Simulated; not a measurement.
The gradient vanishes at this geometry of [SiH2F3]− (point group C2v).

```xyz
6

Si     0.0329     0.0000     0.0180
H     -0.0289     0.0000     1.5299
H      1.2737     0.0000    -0.8481
F      0.0732     1.7346     0.0402
F     -1.4241     0.0000    -0.7802
F      0.0732    -1.7346     0.0402
```
Charge -1, spin multiplicity 1.

### Question
A frequency calculation with PBE-D3(BJ)/def2-TZVPD, restricted follows. What does it show?

### Answer
Minimum. Modes (cm⁻¹): 234, 273, 365, 474, 622, 658 (the lowest ones). The finite-difference Hessian keeps the D3 coordination weights fixed.
